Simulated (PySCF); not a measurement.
# Finite-field polarisability of Rn (radon, neutral)

[Rn], closed-shell 1S. Computed with PySCF 2.14 in aug-cc-pVQZ-PP with ECP60MDF, with scalar relativity through the core potential. Frozen: 5s2 5p6 5d10. Energy changes in a uniform field (μhartree):

```tsv
axis	F (au)	HF	MP2	CCSD	CCSD(T)
x	0.0025	-102.573	-105.739	-105.007	-105.752
x	0.005	-410.440	-423.124	-420.185	-423.171
```

**Question.** Derive α along x at CCSD(T) from the two fields.

**Answer.** With ΔE = −αF²/2 − γF⁴/24, α = −(16 ΔE(F) − ΔE(2F))/(6F²) = 33.84 bohr³.

**Question.** And the mean polarisability at each level?

**Answer.** HF 32.82, MP2 33.83, CCSD 33.60, CCSD(T) 33.84 bohr³. Reference: 35 ± 2 bohr³ (recommended; Schwerdtfeger and Nagle, table of static dipole polarizabilities (2023 update)).
